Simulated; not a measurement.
Correlation energies from several functionals, in hartree. Species: Sc3+ [Ar]; Rf3+ [Rn] 5f14 7s1; Pr48+ [Ne] 3s1; Ba [Xe] 6s2; Hg [Hg]. Calculated with a radial shooting solver on a logarithmic mesh with Libxc functionals: non-relativistic Kohn-Sham, exchange-only B88, spin-polarised, spherical densities, point nucleus. Every spin shell is full or empty, so the densities are truly spherical. Functionals are evaluated on that one density, not self-consistently.

| functional | Sc3+ | Rf3+ | Pr48+ | Ba | Hg |
|---|---|---|---|---|---|
| PW92 | -1.5504 | -11.072 | -1.4261 | -5.3541 | -8.3194 |
| VWN5 | -1.5577 | -11.115 | -1.4302 | -5.3766 | -8.3531 |
| PZ | -1.5474 | -11.086 | -1.4302 | -5.3552 | -8.3263 |
| Wigner | -0.95254 | -5.4866 | -0.57579 | -2.9684 | -4.3251 |
| PBEsol | -0.87369 | -7.4137 | -0.55895 | -3.4002 | -5.4849 |
| PW91 | -0.82797 | -7.1299 | -0.57986 | -3.2466 | -5.2546 |
| AM05 | -1.4123 | -10.495 | -1.2925 | -4.9931 | -7.8380 |
| TPSS | -0.75759 | -6.6591 | -0.46541 | -3.0091 | -4.8981 |
| revTPSS | -0.77284 | -6.7032 | -0.47086 | -3.0472 | -4.9411 |
| B95 | -0.90541 | -8.3668 | -0.76882 | -3.6857 | -6.0709 |

Run times: 5 timed runs behind this took 0.14 to 0.5 s of wall time each (median 0.36 s), on one thread (processor not recorded).
